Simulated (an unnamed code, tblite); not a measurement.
Spin states of Fe tetrafluorophthalocyanine (C₃₂H₁₂F₄FeN₈), formally d⁶, each relaxed with PBE-D4/def2-SVP in the unnamed code. Electronic energies in the gas phase.

The xTB rows come from tblite. Single mean-field runs in def2-SVP are fitted with def2-universal-jkfit. HOMO above LUMO, or a gap near zero within one spin, warns that the state may not be the lowest or that an electron is smeared out.

Triplet geometry (C4h within 0.1 Å):

Cartesian coordinates in Å:
```
F 4.752 6.210 0.139
C 4.257 4.996 -0.156
C 5.004 4.168 -1.026
C 4.528 2.896 -1.361
C 3.305 2.488 -0.806
C 2.575 3.332 0.061
C 3.037 4.608 0.407
C 1.374 2.598 0.440
N 0.459 3.100 1.252
C -0.631 2.432 1.592
N -0.998 1.155 1.188
C -2.215 0.864 1.793
N -2.926 -0.246 1.682
C -2.531 -1.265 0.935
N -1.370 -1.354 0.175
C -1.373 -2.599 -0.438
N -0.457 -3.101 -1.250
C 0.632 -2.433 -1.591
N 1.000 -1.156 -1.186
C 2.216 -0.865 -1.792
N 2.927 0.245 -1.682
C 2.532 1.264 -0.935
N 1.371 1.353 -0.174
C 2.643 -1.990 -2.612
C 3.780 -2.183 -3.410
C 3.867 -3.411 -4.071
F 4.933 -3.658 -4.853
C 2.878 -4.415 -3.959
C 1.749 -4.205 -3.158
C 1.644 -2.979 -2.485
C -2.574 -3.333 -0.059
C -3.036 -4.610 -0.404
C -4.257 -4.997 0.159
F -4.752 -6.211 -0.134
C -5.003 -4.168 1.029
C -4.528 -2.896 1.362
C -3.304 -2.489 0.807
C -2.643 1.990 2.612
C -3.782 2.184 3.406
C -3.869 3.413 4.067
F -4.938 3.662 4.845
C -2.880 4.417 3.955
C -1.750 4.206 3.156
C -1.643 2.978 2.485
H 5.954 4.553 -1.424
H 5.087 2.232 -2.036
H 2.478 5.272 1.081
H 4.561 -1.417 -3.513
H 3.024 -5.354 -4.513
H 0.967 -4.971 -3.055
H -2.477 -5.275 -1.076
H -5.954 -4.552 1.426
H -5.086 -2.230 2.035
H -4.563 1.419 3.509
H -3.027 5.356 4.508
H -0.967 4.971 3.053
Fe 0.001 -0.001 0.001
```

Quintet geometry:

```xyz
57

F    -4.770    4.777   -3.936
C    -4.302    3.681   -3.315
C    -5.181    2.592   -3.132
C    -4.735    1.431   -2.488
C    -3.407    1.402   -2.040
C    -2.547    2.501   -2.234
C    -2.971    3.667   -2.879
C    -1.250    2.126   -1.668
N    -0.209    2.921   -1.700
C     0.945    2.595   -1.103
N     1.166    1.528   -0.240
C     2.497    1.605    0.176
N     3.113    0.805    1.051
C     2.557   -0.289    1.506
N     1.345   -0.862    1.099
C     1.166   -2.027    1.843
N     0.175   -2.880    1.772
C    -0.892   -2.658    0.993
N    -1.208   -1.480    0.326
C    -2.427   -1.687   -0.321
N    -3.122   -0.795   -1.033
C    -2.628    0.374   -1.357
N    -1.324    0.836   -1.144
C    -2.890   -3.030   -0.071
C    -4.049   -3.714   -0.474
C    -4.181   -5.027   -0.019
F    -5.266   -5.736   -0.376
C    -3.222   -5.660    0.812
C    -2.079   -4.967    1.214
C    -1.917   -3.644    0.763
C     2.297   -2.205    2.756
C     2.585   -3.211    3.683
C     3.787   -3.072    4.390
F     4.115   -4.003    5.301
C     4.673   -1.992    4.192
C     4.368   -0.997    3.253
C     3.167   -1.118    2.541
C     3.138    2.736   -0.447
C     4.443    3.249   -0.347
C     4.714    4.397   -1.093
F     5.947    4.932   -1.043
C     3.747    5.039   -1.907
C     2.452    4.526   -1.992
C     2.154    3.364   -1.256
H    -6.211    2.685   -3.505
H    -5.397    0.566   -2.336
H    -2.304    4.526   -3.038
H    -4.813   -3.250   -1.112
H    -3.409   -6.697    1.126
H    -1.323   -5.432    1.864
H     1.914   -4.064    3.853
H     5.596   -1.958    4.788
H     5.042   -0.147    3.075
H     5.212    2.779    0.280
H     4.049    5.941   -2.459
H     1.682    5.009   -2.611
Fe   -0.011    0.013    0.023
```

Run but left out: HF/STO-3G, HF/def2-SVP, ωB97X-V/def2-SVP, MP2/def2-SVP (triplet: ⟨S²⟩ 2.39 to 9.07, where a pure state has 2.00).

The singlet was relaxed too but is left out (at the level of its geometry, an occupied level 0.34 eV above an empty one); at PBE0-D4/def2-SVP it lies 1.63 eV above the lowest shown.

| level | quintet − triplet (kJ/mol) | lowest of these | remarks |
| --- | --- | --- | --- |
| GFN1-xTB | 136.2 | triplet | – |
| GFN2-xTB | 129.1 | triplet | – |
| PBE-D4/def2-SVP | 112.3 | triplet | gap within one spin near zero (quintet) |
| r2SCAN-D4/def2-SVP | 109.1 | triplet | – |
| B97M-V/def2-SVP | 119.4 | triplet | – |
| PBE0-D4/def2-SVP | 115.3 | triplet | – |

| state | donor atoms | mean metal–ligand distance (Å) | range (Å) | Mulliken spin on the metal (PBE0) |
| --- | --- | --- | --- | --- |
| triplet | 4 | 1.934 | 1.93–1.93 | 2.16 |
| quintet | 4 | 1.938 | 1.94–1.94 | 2.06 |

⟨S²⟩ at PBE0-D4/def2-SVP: triplet 2.03 (pure 2.00), quintet 6.05 (pure 6.00).

Change of the quintet − triplet gap on mixing in exact exchange, in kJ/mol: PBE to PBE0 (25 % exact exchange) 3.1.

The xTB methods have no spin-polarisation term.

Wall times with 57 atoms in the input: PBE-D4/def2-SVP single point in the unnamed code (2 runs), 13 to 20 s each on one NVIDIA H100 GPU, with 4 threads; PBE0-D4/def2-SVP single point in the unnamed code (2 runs), 23 to 24 s each on one NVIDIA H100 GPU, with 4 threads; r2SCAN-D4/def2-SVP single point in the unnamed code (2 runs), 23 to 33 s each on one NVIDIA H100 GPU, with 4 threads; B97M-V/def2-SVP single point in the unnamed code (2 runs), 61 to 86 s each on one NVIDIA H100 GPU, with 4 threads; PBE-D4/def2-SVP relaxation in the unnamed code (2 runs), 59 s to 2.7 min each on one NVIDIA H100 GPU, with 4 threads. They ran on 4 threads of AMD EPYC 7R13, plus one NVIDIA H100 GPU. Each time covers all that its run computed. The hosts and some GPUs were shared with other jobs. The unnamed code was a development build.
